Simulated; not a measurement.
Correlation energies from several functionals, in hartree. Species: Zn [Ar] 3d10 4s2; Og [Rn] 5f14 6d10 7s2 7p6; Rf4+ [Rn] 5f14. Method: non-relativistic Kohn-Sham, r2SCAN, spin-polarised, spherical densities, point nucleus; meta-GGA in the generalised Kohn-Sham scheme; computed with a radial shooting solver on a logarithmic mesh with Libxc functionals. Every spin shell is full or empty, so the densities are truly spherical. Functionals are evaluated on that one density, not self-consistently.

functional       Zn       Og     Rf4+
PW92        -2.6541  -12.885  -11.044
VWN5        -2.6665  -12.933  -11.088
PBE         -1.4030  -7.8600  -6.6563
PBEsol      -1.6093  -8.7236  -7.4003
TPSS        -1.4074  -7.8543  -6.6529
revTPSS     -1.4316  -7.9088  -6.6959
r2SCAN      -1.4334  -7.9053  -6.7052
Tao-Mo      -1.3381  -7.7231  -6.5402

Timing: 3 timed runs behind this needed 0.42 to 0.73 s of wall time each, on one thread (processor not recorded).
